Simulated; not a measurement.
Species: Pu I. Configuration: [Hg] 5f6.25 6p5.75 7s2 (fractional occupations, a model configuration).

Method: scalar-relativistic Kohn-Sham, BLYP, spin-polarised, spherical densities, finite nucleus; open shells are filled with parallel spins first (spin-orbit coupling, left out, can overturn this in heavy ions); Fermi nuclear charge, rms radius 5.8948 fm; computed with a radial shooting solver on a logarithmic mesh with Libxc functionals.

Energy parts (hartree):
total: -29550.4350
kinetic: 35020.1851
electron-nucleus: -75054.7044
Hartree: 10976.1565
exchange-correlation: -492.0722

Orbitals (lengths in bohr, moments of r in powers of bohr):
| orbital | occ. | eigenvalue (hartree) | <1/r> |
|---|---|---|---|
| 1s up | 1 | -4490.152 | 127.4 |
| 1s down | 1 | -4490.152 | 127.4 |
| 2s up | 1 | -846.5266 | 30.06 |
| 2s down | 1 | -846.5259 | 30.06 |
| 2p up | 3 | -698.4761 | 24.83 |
| 2p down | 3 | -698.4753 | 24.83 |
| 3s up | 1 | -215.1563 | 11.06 |
| 3s down | 1 | -215.1348 | 11.06 |
| 3p up | 3 | -174.2512 | 9.598 |
| 3p down | 3 | -174.2288 | 9.598 |
| 3d up | 5 | -139.7899 | 8.882 |
| 3d down | 5 | -139.7723 | 8.883 |
| 4s up | 1 | -55.42229 | 4.837 |
| 4s down | 1 | -55.40786 | 4.836 |
| 4p up | 3 | -42.06317 | 4.234 |
| 4p down | 3 | -42.05106 | 4.233 |
| 4d up | 5 | -28.98094 | 3.824 |
| 4d down | 5 | -28.96767 | 3.824 |
| 4f up | 7 | -15.26426 | 3.483 |
| 4f down | 7 | -15.24334 | 3.483 |
| 5s up | 1 | -12.35771 | 2.195 |
| 5s down | 1 | -12.28739 | 2.201 |
| 5p up | 3 | -8.18984 | 1.887 |
| 5p down | 3 | -8.09744 | 1.894 |
| 5d up | 5 | -3.90123 | 1.568 |
| 5d down | 5 | -3.78703 | 1.575 |
| 6s up | 1 | -1.82317 | 0.9323 |
| 6s down | 1 | -1.70348 | 0.9232 |
| 6p up | 3 | -0.84311 | 0.7297 |
| 6p down | 2.75 | -0.75129 | 0.7122 |
| 7s up | 1 | -0.14266 | 0.3075 |
| 7s down | 1 | -0.12842 | 0.2932 |
| 5f up | 6.25 | -0.09311 | 0.9646 |
| 6d up | 0 | -0.05379 | 0.3760 |
| 7p up | 0 | -0.03364 | 0.1909 |
| 7p down | 0 | -0.02970 | 0.1819 |
| 6d down | 0 | -0.02829 | 0.3196 |

The highest occupied level is 5f up at -2.534 eV. Summed over all electrons, <r^2> = 98.34 bohr^2, which gives a Langevin (diamagnetic) susceptibility term of -77.9 x 10^-6 cm^3/mol. The density falls to 0.001 e/bohr^3 at r = 5.23 bohr. Spin moment in Bohr magnetons: 6.5. The spin density at the nucleus is -1.07 e/bohr^3 (1s -0.31, 2s -1.69, 3s -14.18, 4s 13.99, 5s -59.71, 6s 40.99, 7s 19.83). The electron density at the nucleus is 8.029e+06 e/bohr^3 (large components only).

The run behind this needed 0.41 s of wall time on one thread (processor not recorded).
